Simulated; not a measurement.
Reactions of `C[Si](O)(Cl)Br`.

Isolated molecules relaxed with PBE0-D4/def2-TZVP; ΔE leaves out vibrations. CCSD(T)/CBS adds triple-zeta CCSD(T) − MP2 to the extrapolated MP2 energy (def2 sets, frozen cores). This one scheme is used for every species. DFT in def2-TZVPP. B3LYP here is the variant with VWN-RPA as its local correlation; programs differ in this. def2 core potentials past Kr. For Au, Br, Ge outer-core shells are correlated without core-valence functions, which leaves a few kJ/mol of doubt a bond. Scalar relativity is left out up to krypton. One conformer a species, not always the lowest.

| reaction | B3LYP-D4 (eV) | HF/CBS(def2) (eV) | ωB97X-V (eV) | CCSD(T)/CBS(def2) (eV) |
| --- | --- | --- | --- | --- |
| `C[Si](O)(Cl)Br` + H₂ → `C[SiH](O)Br` + HCl | 0.95 | 0.74 | 0.93 | 0.94 |
| `C[Si](O)(Cl)Br` + `BN([SiH3])[SiH3]` → `C[SiH](O)Br` + `BN([SiH3])[SiH2]Cl` | 0.04 | -0.02 | 0.03 | 0.03 |
| `C[Si](O)(Cl)Br` + `[NH2][Ge][SH]` → `C[S][Ge][NH2]` + `O[SiH](Cl)Br` | 0.77 | 0.75 | 0.78 | 0.77 |
| `C[Si](O)(Cl)Br` → `Cl[Si]Br` + CH₃OH | 3.62 | 3.70 | 3.89 | 3.84 |
| `C[Si](O)(Cl)Br` + H–F → `C[Si](F)(Cl)Br` + H₂O | -0.35 | -0.42 | -0.36 | -0.34 |
| `C[Si](O)(Cl)Br` + SiH₄ → `O[Si]([SiH3])(Cl)Br` + CH₄ | 0.06 | 0.21 | 0.11 | 0.11 |
| `C[Si](O)(Cl)Br` + `NBF` → `C[Si](O)(F)Cl` + `NBBr` | 0.01 | -0.05 | -0.02 | -0.04 |
| `C[Si](O)(Cl)Br` + NH₃ → `C[Si](N)(O)Br` + HCl | 0.39 | 0.35 | 0.40 | 0.40 |
| `C[Si](O)(Cl)Br` + H₂ → `O[SiH](Cl)Br` + CH₄ | -0.11 | -0.35 | -0.11 | -0.09 |
| `C[Si](O)(Cl)Br` + `[SH][Au]` → `C[Si](O)(S)Cl` + `[Br][Au]` | 0.19 | -0.12 | 0.09 | 0.24 |

Largest T1 diagnostic: 0.025, for `[SH][Au]`, so its coupled-cluster energy is less sure.

Wall times of runs on species here (2 to 12 atoms): PBE0-D4/def2-TZVPP single point (25 runs), 0.05 to 13 s each; PBE0-D4/def2-TZVP vibrational analysis (22 runs), 0.15 s to 5.1 min each. They ran on 2 to 4 threads of various AMD EPYC and Arm Neoverse processors (where recorded). Some hosts were shared, and the program was a development build.
